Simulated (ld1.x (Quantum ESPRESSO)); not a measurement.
**Ta PAW: all-electron and pseudo phase curves**

```
Element                 : Ta (Z = 73)
Generator               : ld1.x (Quantum ESPRESSO) 7.5
Type                    : PAW
Functional              : PBE
Relativity              : non-relativistic
Frozen core             : [Kr] 4d10 4f14 5s2
Valence charge          : 11
Reference configuration : 5p6 5d3.5 6s1.5 6p0
Partial waves           : 6s (bound): rcut 3.00, rcutus 3.15 bohr; 6s channel at 2.6 Ry: rcut 3.00, rcutus 3.15 bohr; 5p (bound): rcut 1.75, rcutus 2.25 bohr; 6p (bound, empty): rcut 1.75, rcutus 2.25 bohr; 5d (bound): rcut 2.95, rcutus 3.25 bohr; 5d channel at 0.85 Ry: rcut 2.95, rcutus 3.25 bohr
Local potential         : all-electron potential smoothed inside 1.90 bohr (lloc = -1)
Core correction         : Bessel-smoothed model core, default radius (core density twice the valence density)
Augmentation charge     : GAUSS, radius 1.30 bohr
```

The phase is arctan(r·u′/u) with u = r·R(r), unwrapped; energies in Ry, scanned from -5 to 5 Ry. A pole is an energy at which the radial function vanishes at the test radius. The pseudo phase is shifted by a multiple of π to meet the all-electron one at the reference energy, and phase errors are pseudo minus all-electron; the curves can meet again beyond the range given. Levels narrower than the energy grid can be missing from the lists of poles.

Q: For each channel, where are the poles, and over which energies does the pseudopotential scatter like the atom?

A:

```json
{"channel": "s", "radius (bohr)": "3.55", "reference energy (Ry)": "-0.31", "poles, all-electron": "-4.35, 0.71", "poles, pseudo": "0.71", "unbroken range about the reference energy with phases within 0.05 rad": "above -4.3", "phase error 1 Ry above the reference energy (rad)": "-0.001"}
{"channel": "p", "radius (bohr)": "3.55", "reference energy (Ry)": "-0.10", "poles, all-electron": "-2.64, 1.46", "poles, pseudo": "-2.64, 1.44", "unbroken range about the reference energy with phases within 0.05 rad": "below 2.8", "phase error 1 Ry above the reference energy (rad)": "-0.003"}
{"channel": "d", "radius (bohr)": "3.55", "reference energy (Ry)": "-0.29", "poles, all-electron": "-0.11, 3.08", "poles, pseudo": "-0.11, 2.79", "unbroken range about the reference energy with phases within 0.05 rad": "below 3.1", "phase error 1 Ry above the reference energy (rad)": "-0.000"}
```

Note: ghost state, extra bound levels that the all-electron valence spectrum of the same l lacks: s at -96.0 eV (p not tested). A true bound ghost makes a file unfit for plane-wave use. Its overlap operator is not positive definite in a basis up to 400 Ry (lowest eigenvalue p -0.30), so the file is unfit for use: the generalised eigenproblem breaks down once the basis is large enough, and its test numbers describe a broken file.

Phases in the d channel:

```csv
E (Ry),all-electron,pseudo
-5.00,1.444,1.444
-4.74,1.440,1.440
-4.48,1.437,1.436
-4.22,1.433,1.432
-3.96,1.428,1.428
-3.70,1.423,1.423
-3.44,1.417,1.417
-3.18,1.411,1.411
-2.92,1.404,1.403
-2.66,1.395,1.395
-2.40,1.386,1.385
-2.14,1.374,1.373
-1.88,1.360,1.359
-1.62,1.341,1.340
-1.36,1.316,1.315
-1.10,1.278,1.277
-0.84,1.210,1.209
-0.58,1.017,1.015
-0.32,-0.803,-0.803
-0.06,-1.618,-1.619
0.20,-1.771,-1.772
0.46,-1.885,-1.886
0.72,-2.040,-2.040
0.98,-2.356,-2.356
1.24,-3.151,-3.164
1.50,-4.005,-4.028
1.76,-4.346,-4.368
2.02,-4.497,-4.519
2.28,-4.581,-4.605
2.54,-4.636,-4.665
2.80,-4.676,-4.713
3.06,-4.710,-4.759
3.32,-4.739,-4.809
3.58,-4.767,-4.875
3.84,-4.796,-4.989
4.10,-4.830,-5.276
4.36,-4.872,-6.401
4.62,-4.932,-7.342
4.88,-5.031,-7.578
```

Cost: the run behind this took 2.4 s on one thread (processor not recorded).
